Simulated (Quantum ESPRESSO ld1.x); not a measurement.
Al+, configuration [He] 2s1.5 2p6 3s2 3d0.5 (fractional occupations, a model configuration). All-electron calculation, scalar-relativistic Kohn-Sham, LDA (Slater exchange, Perdew-Wang correlation), spin-polarised, spherical densities, point nucleus; open shells are filled with parallel spins first. Program: ld1.x of Quantum ESPRESSO 7.5.

X-ray form factor f0, the Fourier transform of the density (f0(0) = 12):

sin(theta)/lambda (1/angstrom)  f0 (electrons)
0.05                                    11.580
0.1                                     10.683
0.15                                     9.745
0.2                                      8.907
0.25                                     8.193
0.3                                      7.581
0.4                                      6.513
0.5                                      5.530
0.6                                      4.631
0.8                                      3.229
1                                        2.362
1.25                                     1.784
1.5                                      1.492
2                                        1.186

The run behind this took 1.1 s of wall time on one thread (processor not recorded).
